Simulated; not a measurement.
The lawrencium ion Lr+, 102 electrons, occupied as [Rn] 5f14 7s2.

Method: scalar-relativistic Kohn-Sham, LDA (Slater exchange, VWN5 correlation), spin-polarised, spherical densities, point nucleus; computed with a radial shooting solver on a logarithmic mesh with Libxc functionals.

Energy parts (eV):
total: -1021271.83
kinetic: 1279164.94
electron-nucleus: -2657594.99
Hartree: 372527.35
exchange-correlation: -15369.13

Orbitals (lengths in bohr, moments of r in powers of bohr; <r^-3> diverges for s and p1/2):
orbital  occ.  eigenvalue (eV)  <r^-3>       <r^4>   <1/r>
1s          2        -154246.5       -   1.034e-07   154.7
2s          2        -30186.98       -  0.00001332   36.44
2p          6        -23830.04   78210  0.00001405   27.98
3s          2        -7889.571       -   0.0004702   13.21
3p          6        -6171.695   19850   0.0006266   10.89
3d         10        -4954.954    1955   0.0004933   9.950
4s          2        -2141.613       -    0.009017   5.787
4p          6        -1584.407    5537     0.01354   4.885
4d         10        -1121.001   507.4     0.01654   4.400
4f         14        -661.1318   117.9     0.01622   4.059
5s          2        -508.0312       -      0.1416   2.700
5p          6        -327.2804    1476      0.2481   2.263
5d         10        -166.0372   114.4      0.4698   1.905
5f         14         -19.9267   14.77       3.067   1.347
6s          2         -79.4551       -       3.370   1.142
6p          6         -38.0631   219.6       9.901  0.8612
6d          0          -8.3399   5.940       123.3  0.4854
7s          2         -11.7737       -       184.1  0.3970
7p          0          -6.0759   19.90       718.8  0.2800

The highest occupied level is 7s at -11.774 eV. Summed over all electrons, <r^2> = 69.54 bohr^2, which gives a Langevin (diamagnetic) susceptibility term of -55.1 x 10^-6 cm^3/mol.

Time and hardware: the calculation behind this took 0.31 s (wall time) on one thread (processor not recorded).
